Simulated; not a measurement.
Values are calculated unless marked as measured or tabulated.
Species: Es III. Configuration: [Xe] 4f14 5d10 5f11 6s1 6p6 6f1 (not the ground configuration). Code: a radial shooting solver on a logarithmic mesh with Libxc functionals. Model: scalar-relativistic Kohn-Sham, PBE, spin-unpolarised, spherical densities, finite nucleus; Fermi nuclear charge, rms radius 5.85 fm (estimated from 0.836 A^(1/3) + 0.57 fm). Some entries of the table are withheld. Estimate them.

orbital  occ.  eigenvalue (eV)  <r^2> (bohr^2)
1s          2        -139012.0       0.0002114
2s          2        -26772.19        0.003125
2p          6        -21627.22        0.002917
3s          2        -6932.218         0.02005
3p          6        -5527.632             (1)
3d         10        -4442.563         0.01861
4s          2        -1856.134         0.09107
4p          6              (2)          0.1086
4d         10              (3)          0.1174
4f         14        -564.6190          0.1117
5s          2        -442.3306          0.3735
5p          6        -296.2016          0.4815
5d         10        -155.5779             (4)
6s          1         -81.4486           1.789
6p          6         -47.0389           2.794
5f         11         -28.1015           1.473
7s          0         -19.5601           10.46
6d          0         -18.5334           6.504
6f          1          -6.2241           37.85

Answer. 
(1) 3p <r^2> (bohr^2): 0.02219
(2) 4p eigenvalue (eV): -1398.637
(3) 4d eigenvalue (eV): -985.3171
(4) 5d <r^2> (bohr^2): 0.6517

Run time: the run behind this took 0.2 s of wall time on one thread (processor not recorded).
